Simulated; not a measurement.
The numbers below are computed, except where a source is named.
Problem. Ionisation of the hassium ion Hs3+, [Rn] 5f14 6d4 7s1, to Hs4+, [Rn] 5f14 6d4, under several functionals. Scalar-relativistic Kohn-Sham, spin-polarised, spherical densities, finite nucleus; open shells are filled with parallel spins first (spin-orbit coupling, left out, can overturn this in heavy ions); a radial shooting solver on a logarithmic mesh with Libxc functionals. The NIST Atomic Spectra Database gives 37.7 eV (semi-empirical). Rank these functionals by the error of their Delta-SCF ionisation energy: HCTH/407; MS2 meta-GGA; XLYP; LDA (Slater exchange, Perdew-Zunger correlation).

Solution. From best to worst: XLYP 38.866 eV (+1.166); MS2 meta-GGA 39.025 eV (+1.325); HCTH/407 39.138 eV (+1.438); LDA (Slater exchange, Perdew-Zunger correlation) 39.327 eV (+1.627). Open shells are spherical and high-spin; term and fine-structure splittings are not resolved. Spin-orbit splitting is averaged out at the scalar-relativistic level.

Time and hardware: 8 timed runs behind this needed 0.42 to 0.53 s of wall time each (median 0.47 s), on one thread of Arm Neoverse N1. The hosts were shared with other jobs, which can slow a run.
